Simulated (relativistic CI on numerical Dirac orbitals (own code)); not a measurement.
## Bh5+: q coefficients and field-shift factors

Computed by Dirac-Coulomb-Breit CI, orbitals from a KLI potential per configuration, valence Slater integrals scaled by 0.85, P86 correlation energy added to each configuration, derivatives by finite differences, QED left out (own radial code, finite nucleus).

Configuration list (outside the closed core [Rn] 5f14): 6d², 6d7s, 7s², 6d7p, 6d6f, 7s7p, 6f², 6d7d. Levels of other configurations are missing.

With x = (α/α₀)² − 1 an excitation energy changes as ω = ω₀ + qx; K = 2q/ω₀ is the relative enhancement. Terms are leading LS components, so labels can repeat. The field-shift factor is F = δν/δ⟨r²⟩ for the transition from the lowest level.

Lowest level 6d² ³F2.

```
   Level  ω₀ (cm⁻¹)  q (cm⁻¹)        K  F (GHz/fm²)
 6d² ³P0    14209.8      1022    0.144         5.83
 6d² ³F3    14806.9     12330     1.67         15.8
 6d² ¹D2    21206.2      5977    0.564         53.5
 6d² ³F4    23091.1     14370     1.24         21.1
 6d² ³P1    24603.3     12040    0.979         17.6
 6d² ¹G4    36920.0     21620     1.17         36.6
 6d² ³P2    38110.2      5744    0.301          133
6d7s ³D1    44983.2   -134400    -5.98          859
6d7s ³D2    49024.7   -119300    -4.87          788
 6d² ¹S0    55339.8    -726.3  -0.0262          172
6d7s ³D3    62170.2   -122900    -3.95          887
6d7s ¹D2    73055.1   -103900    -2.84          764
 7s² ¹S0   103749.3   -244800    -4.72         1580
```

At this charge configurations can still be misplaced by up to about 7 % of their energy. Levels and lines within the n = 5 or 6 shells can be off by up to 10 % or somewhat more, and those that change n by about 2 %, since core polarisation is missing.
